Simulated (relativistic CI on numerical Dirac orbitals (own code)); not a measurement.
# Electric-dipole transitions in Hs XCII

Calculated at this level of theory: Dirac-Coulomb-Breit CI, separate exchange-only KLI orbitals for each configuration, QED by a radiative potential, unscaled Slater integrals (own radial code, finite nucleus).

Configurations in the expansion (outside the closed core [Ne]): 3s²3p⁵, 3s²3p⁴3d, 3s3p⁶, 3s3p⁵3d, 3s3p⁴3d², 3p⁶3d, 3s²3p⁴4s, 3s²3p³3d4p, 3s²3p⁴4p, 3s3p⁴3d4s, 3p⁶4s, 3s²3p⁴4d, 3s²3p³3d4s, 3s²3p²3d²4s, 3s3p³3d²4s, 3s²3p²3d4s², 3s²3p²3d4s4p, 3s²3p²3d4s4d. Double excitations out of closed p, d and f shells are left out; levels of such configurations are missing from the list, as are those of other unlisted configurations, and high levels can miss mixing partners.

| λ vac (Å) | Lower | Upper | A (s⁻¹) | gf | Branching (%) |
| --- | --- | --- | --- | --- | --- |
| 2.2820 | 3s²3p⁴3d ²F7/2 [4] | 3s²3p³3d4s ²F°5/2 [145] | 2.00e+14 | 9.35e-01 | 47.8 |
| 2.2840 | 3s²3p⁴3d ⁴F9/2 [8] | 3s²3p³3d4s ⁴F°9/2 [181] | 1.49e+14 | 1.16e+00 | 81.4 |
| 2.2843 | 3s²3p⁴3d ²F7/2 [4] | 3s²3p³3d4s ²F°7/2 [143] | 1.56e+14 | 9.79e-01 | 85.5 |
| 2.2858 | 3s²3p⁵ ²P°3/2 [1] | 3s²3p⁴4s ²P3/2 [130] | 3.70e+14 | 1.16e+00 | 99.8 |
| 4.3157 | 3s²3p⁵ ²P°3/2 [1] | 3s²3p⁴3d ²P1/2 [21] | 2.67e+14 | 1.49e+00 | 100.0 |
| 4.3455 | 3s3p⁵3d ²F°7/2 [24] | 3s3p⁴3d² ²F7/2 [168] | 1.27e+14 | 2.89e+00 | n/a |
| 4.3524 | 3s²3p⁵ ²P°3/2 [1] | 3s²3p⁴3d ²D3/2 [20] | 1.09e+14 | 1.24e+00 | 99.9 |
| 4.3635 | 3s²3p⁵ ²P°3/2 [1] | 3s²3p⁴3d ²D5/2 [19] | 1.05e+14 | 1.80e+00 | 99.9 |
| 4.3798 | 3s²3p⁴3d ⁴F9/2 [8] | 3s3p⁵3d ²F°7/2 [55] | 1.16e+14 | 2.66e+00 | 52.9 |
| 4.3819 | 3s²3p⁴3d ⁴D5/2 [3] | 3s3p⁵3d ²D°3/2 [29] | 1.01e+14 | 1.16e+00 | 46.2 |
| 4.3942 | 3s²3p⁴3d ²F7/2 [4] | 3s3p⁵3d ²F°5/2 [27] | 1.40e+14 | 2.43e+00 | 64.8 |
| 4.4240 | 3s²3p⁴3d ²D5/2 [12] | 3s3p⁵3d ²P°3/2 [58] | 1.34e+14 | 1.58e+00 | 65.7 |
| 4.4322 | 3s²3p⁴3d ²D5/2 [10] | 3s3p⁵3d ²D°5/2 [56] | 1.19e+14 | 2.10e+00 | 57.9 |
| 4.4331 | 3s²3p⁴3d ²G7/2 [17] | 3s3p⁵3d ²F°5/2 [135] | 1.27e+14 | 2.24e+00 | 67.4 |
| 4.4410 | 3s²3p⁴3d ²D3/2 [6] | 3s3p⁵3d ²D°3/2 [29] | 8.84e+13 | 1.05e+00 | 40.5 |
| 4.4605 | 3s²3p⁴3d ²F7/2 [7] | 3s3p⁵3d ²D°5/2 [50] | 7.62e+13 | 1.36e+00 | 74.5 |
| 4.4807 | 3s²3p⁴3d ⁴D5/2 [3] | 3s3p⁵3d ⁴D°5/2 [25] | 6.39e+13 | 1.15e+00 | 67.9 |
| 4.4826 | 3s²3p⁴3d ²F7/2 [4] | 3s3p⁵3d ²F°7/2 [24] | 7.69e+13 | 1.85e+00 | 85.5 |
| 4.5073 | 3s²3p⁴3d ⁴F9/2 [8] | 3s3p⁵3d ⁴F°9/2 [44] | 7.24e+13 | 2.21e+00 | 81.2 |
| 13.678 | 3s²3p⁵ ²P°3/2 [1] | 3s²3p⁴3d ²D5/2 [12] | 6.03e+12 | 1.01e+00 | 100.0 |

Terms are leading LS components. Brackets give the number of a level in order of energy, since labels repeat. The list gives strong lines, with weight on those to low levels, without lines whose two gauges differ by over a factor of 2.5, among the lowest 200 of 2246 levels, so that lines to higher ones, which can be the strongest, are missing. Levels whose partners in the same complex of configurations lie outside the list can be far off, and so can their lines. Rates are taken at the computed energies, electric ones in the length gauge.

At this charge energies of transitions that change n are usually good to better than 1 %, and those within a shell (Δn = 0) to a few per cent.

LS names give the leading component of a level, which can be under half, so a name can repeat, a term be missing and a line seem to break the LS rules.

The calculation behind this took 0.91 s (wall time) on one thread of Intel Xeon 6975P-C (Granite Rapids). The host was shared, so the time is rough.
